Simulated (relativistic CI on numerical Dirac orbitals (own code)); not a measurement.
**Level scheme of Lv XXIII**

These numbers are calculated, not measured: Dirac-Coulomb-Breit CI, KLI orbitals optimised for each configuration, a model potential for QED, unscaled Slater integrals (own radial code, finite nucleus).

Configurations in the expansion (outside the closed core [Xe] 4f14 5d10 6p6): 5f8.6s2, 5f10, 5f9.6s, 5f9.7s, 5f7.6s2.7s, 5f6.6s2.7s2, 5f8.7s2. Levels of other configurations are missing.

The lowest level is 5f8.6s2 5G_6, with 32 % of that term; Hund's rules for 5f8.6s2 give 7F with J = 6, of which the calculation keeps J, while another term leads.

```
No.  Configuration  Term   J   E (eV)   %  Next component (%)  Landé g  jj configuration (%)
  1        5f8.6s2    5G   6   0.0000  32               22 3H    1.252          5f7/2^2 (87)
  2        5f8.6s2    3F   4   0.8068  25               23 5D    1.251          5f7/2^2 (90)
  3        5f8.6s2    3P   2   3.2749  25               19 5D    1.288          5f7/2^2 (84)
  4        5f8.6s2    3P   0   6.4443  39               30 5D                   5f7/2^2 (62)
  5        5f8.6s2    7F   5   6.8919  43               28 5G    1.340  5f5/2^5 5f7/2^3 (86)
  6        5f8.6s2    7F   6   7.5434  34               20 3K    1.153  5f5/2^5 5f7/2^3 (80)
  7        5f8.6s2    7F   3   7.7249  31               24 5D    1.313  5f5/2^5 5f7/2^3 (88)
  8        5f8.6s2    5D   1   9.1519  38               32 7F    1.304  5f5/2^5 5f7/2^3 (83)
  9        5f8.6s2    5D   4   9.3179  25               23 3H    1.116  5f5/2^5 5f7/2^3 (86)
 10        5f8.6s2    3M  10  10.1152  40               33 5L    1.098  5f5/2^5 5f7/2^3 (96)
 11        5f8.6s2    3I   7  10.1633  26               22 3K    1.109  5f5/2^5 5f7/2^3 (97)
 12        5f8.6s2    3G   5  11.1694  19               16 3H    1.113  5f5/2^5 5f7/2^3 (93)
 13        5f8.6s2    3K   8  11.1876  33               20 5I    1.102  5f5/2^5 5f7/2^3 (95)
 14        5f8.6s2    3L   9  11.7263  28               25 5K    1.105  5f5/2^5 5f7/2^3 (93)
 15        5f8.6s2    3F   3  11.8119  19               19 3G    0.988  5f5/2^5 5f7/2^3 (91)
 16        5f8.6s2    3H   5  12.0012  24               22 3G    1.128  5f5/2^5 5f7/2^3 (97)
 17        5f8.6s2    3H   6  12.0686  29               19 3I    1.077  5f5/2^5 5f7/2^3 (94)
 18        5f8.6s2    3F   2  12.5339  38               26 5G    0.799  5f5/2^5 5f7/2^3 (84)
 19        5f8.6s2    3I   7  12.9023  30               21 3K    1.083  5f5/2^5 5f7/2^3 (95)
 20        5f8.6s2    5P   2  13.5826  21               19 3P    1.450  5f5/2^5 5f7/2^3 (72)
 21        5f8.6s2    5G   4  13.8246  22               18 3F    1.218  5f5/2^5 5f7/2^3 (68)
 22        5f8.6s2    5D   3  13.9632  29               17 3F    1.323  5f5/2^5 5f7/2^3 (89)
 23        5f8.6s2    5H   6  14.3974  23               22 3H    1.125  5f5/2^5 5f7/2^3 (84)
 24        5f8.6s2    3H   4  14.5860  34               21 1G    0.933  5f5/2^5 5f7/2^3 (91)
 25        5f8.6s2    3F   2  14.6096  22               16 3D    1.150  5f5/2^5 5f7/2^3 (73)
 26        5f8.6s2    3K   8  14.9043  34               20 5K    1.093  5f5/2^5 5f7/2^3 (89)
 27        5f8.6s2    7F   4  15.3641  37               20 5D    1.381  5f5/2^4 5f7/2^4 (78)
 28        5f8.6s2    3H   5  15.4287  24               20 3I    1.055  5f5/2^5 5f7/2^3 (74)
 29        5f8.6s2    3P   0  15.8881  41               31 5D           5f5/2^4 5f7/2^4 (37)
 30        5f8.6s2    5F   1  15.9766  28               27 3D    0.827  5f5/2^5 5f7/2^3 (81)
```

Energies count from the lowest computed level. Filled j subshells are mostly left out of the jj labels.

The mean weight of the leading LS term, summed over parents, in these 30 levels is 30 %, and that of the leading jj configuration (from the same eigenvectors) 84 %, so jj coupling describes them better and the LS labels are nominal.

At this charge energies of transitions that change n are usually good to better than 1 %, and those within a shell (Δn = 0) to a few per cent. Terms inside the open d or f shell come out 10 to 20 % too wide with unscaled integrals.

LS names give the leading component of a level, which can be under half, so a name can repeat, a term be missing and a line seem to break the LS rules.

Time and hardware: the calculation behind this needed 1.5 s (wall time) on one thread (processor not recorded).
